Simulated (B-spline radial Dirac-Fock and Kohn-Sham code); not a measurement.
## Compton profile of Th⁺

System: thorium as Th⁺, configuration [Rn] 6d2 7s1 (not the ground configuration).

Model: the impulse approximation on Dirac-Fock orbitals of the configuration average with a finite nucleus. Program: a B-spline atomic structure program. pz is in atomic units of momentum; subshell profiles are per electron, for a selection of subshells; open shells are spread over both j values by their weights.

```csv
pz,J total,J 3d5/2,J 5p1/2,J 6d5/2,J 7s1/2
0,12.30,0.0259,0.164,0.517,1.59
0.1,12.11,0.0259,0.164,0.517,1.42
0.2,11.63,0.0259,0.164,0.517,1.01
0.3,11.07,0.0259,0.164,0.513,0.586
0.4,10.56,0.0259,0.164,0.500,0.290
0.5,10.10,0.0259,0.164,0.471,0.147
0.6,9.650,0.0259,0.164,0.426,0.102
0.8,8.667,0.0259,0.162,0.307,0.0943
1,7.655,0.0259,0.159,0.191,0.0724
1.2,6.798,0.0259,0.155,0.107,0.0411
1.4,6.163,0.0259,0.148,0.0554,0.0200
1.6,5.713,0.0259,0.140,0.0280,0.0104
1.8,5.378,0.0259,0.129,0.0149,0.00755
2,5.098,0.0259,0.118,0.00959,0.00714
2.5,4.446,0.0259,0.0858,0.00756,0.00626
3,3.812,0.0259,0.0563,0.00700,0.00367
4,2.889,0.0259,0.0208,0.00330,0.000909
5,2.406,0.0258,0.0119,0.00104,0.000734
7,1.773,0.0254,0.0102,0.000453,0.000319
10,1.052,0.0236,0.00281,0.000252,8.34e-05
15,0.5187,0.0172,0.00110,3.64e-05,3.61e-05
20,0.2965,0.0101,0.000619,3.05e-05,8.48e-06
30,0.1188,0.00257,7.74e-05,1.23e-05,5.50e-06
40,0.05686,0.000602,6.35e-05,3.09e-06,1.36e-06
60,0.01861,4.37e-05,2.92e-05,< 1e-6,< 1e-6
100,0.004330,< 1e-6,3.68e-06,< 1e-6,< 1e-6
```

J(0) = 12.30. The 6p3/2 subshell gives the largest part, 15 %.

Mean momentum ⟨p⟩ by subshell (a.u.): 1s1/2 107, 2s1/2 38.0, 2p1/2 49.4, 2p3/2 40.3, 3s1/2 18.9, 3p1/2 22.5, 3p3/2 19.8, 3d3/2 23.8, 3d5/2 22.9, 4s1/2 10.1, 4p1/2 11.3, 4p3/2 10.2, 4d3/2 11.4, 4d5/2 11.1, 4f5/2 12.0, 4f7/2 11.9, 5s1/2 4.91, 5p1/2 5.27, 5p3/2 4.76, 5d3/2 4.78, 5d5/2 4.63, 6s1/2 2.09, 6p1/2 2.13, 6p3/2 1.86, 6d3/2 1.41, 6d5/2 1.35, 7s1/2 0.716.

Values without a named source are computed, but for edge energies of neutral atoms, which are taken from tables.
